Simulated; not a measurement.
Values are calculated unless marked as measured or tabulated.
Fl, configuration [Rn] 5f14 6d10 7s2 7p2 (a chosen configuration; the ground configuration is not known).

Level of theory: scalar-relativistic Kohn-Sham, BLYP, spin-polarised, spherical densities, finite nucleus; open shells are filled with parallel spins first (spin-orbit coupling, left out, can overturn this in heavy ions); Fermi nuclear charge, rms radius 6.1 fm (estimated from 0.836 A^(1/3) + 0.57 fm) (a radial shooting solver on a logarithmic mesh with Libxc functionals).

Energy parts (hartree):
total: -49232.5405
kinetic: 66231.4259
electron-nucleus: -132159.7451
Hartree: 17403.8725
exchange-correlation: -708.0938

Orbitals (lengths in bohr, moments of r in powers of bohr; <r^-3> diverges for s and p1/2; r(max) is where P^2 peaks; r(90%) holds 90 % of the orbital's charge):
orbital  occ.  eigenvalue (hartree)  r(90%)       <r>    r(max)  <r^-3>
1s up       1             -7417.531  0.0181  0.009468  0.005008       -
1s down     1             -7417.530  0.0181  0.009468  0.005008       -
2s up       1             -1523.817  0.0631   0.03979   0.03307       -
2s down     1             -1523.816  0.0631   0.03979   0.03307       -
2p up       3             -1129.502  0.0669   0.04059   0.03107  126800
2p down     3             -1129.501  0.0669   0.04059   0.03107  126800
3s up       1             -410.2543   0.154    0.1042   0.09615       -
3s down     1             -410.2541   0.154    0.1042   0.09615       -
3p up       3             -305.3503   0.172    0.1145    0.1054   33630
3p down     3             -305.3501   0.172    0.1145    0.1054   33630
3d up       5             -244.0369   0.164    0.1059   0.08757    2867
3d down     5             -244.0367   0.164    0.1059   0.08757    2867
4s up       1             -118.2758   0.318    0.2221    0.2134       -
4s down     1             -118.2755   0.318    0.2221    0.2134       -
4p up       3             -84.36718   0.362    0.2511    0.2406    9841
4p down     3             -84.36685   0.362    0.2511    0.2406    9841
4d up       5             -61.06424   0.382    0.2595    0.2436   793.2
4d down     5             -61.06391   0.382    0.2595    0.2436   793.2
4f up       7             -39.75981   0.373    0.2458    0.2049   186.2
4f down     7             -39.75950   0.373    0.2458    0.2049   186.2
5s up       1             -31.26415   0.614    0.4369    0.4242       -
5s down     1             -31.26356   0.614    0.4369    0.4242       -
5p up       3             -19.92359   0.718    0.5082    0.4888    2852
5p down     3             -19.92306   0.718    0.5082    0.4888    2852
5d up       5             -11.37836   0.822    0.5719    0.5369   204.3
5d down     5             -11.37768   0.822    0.5719    0.5369   204.3
5f up       7              -3.60364    1.01    0.6725    0.5882   35.84
5f down     7              -3.60268    1.01    0.6725    0.5882   35.85
6s up       1              -5.95927    1.24    0.8825    0.8344       -
6s down     1              -5.95771    1.24    0.8826    0.8344       -
6p up       3              -2.83843    1.57     1.105     1.015   597.2
6p down     3              -2.83714    1.57     1.105     1.015   597.2
6d up       5              -0.62199    2.32     1.552     1.295   26.00
6d down     5              -0.61534    2.30     1.541     1.294   26.33
7s up       1              -0.56891    3.17     2.181     1.891       -
7s down     1              -0.54914    3.14     2.163     1.879       -
7p up       2              -0.12666    5.43     3.574     2.859   39.81

The highest occupied level is 7p up at -3.447 eV. Summed over all electrons, <r^2> = 93.46 bohr^2, which gives a Langevin (diamagnetic) susceptibility term of -74 x 10^-6 cm^3/mol. The electron density at the nucleus is 4.89e+07 e/bohr^3 (large components only). The density falls to 0.001 e/bohr^3 at r = 4.85 bohr. The spin density at the nucleus is -77.04 e/bohr^3 (1s -2.21, 2s 1.14, 3s 0.63, 4s 0.11, 5s 0.63, 6s 1.31, 7s -78.64). Spin moment in Bohr magnetons: 2.

Run time: the calculation behind this took 0.35 s on one thread (processor not recorded).
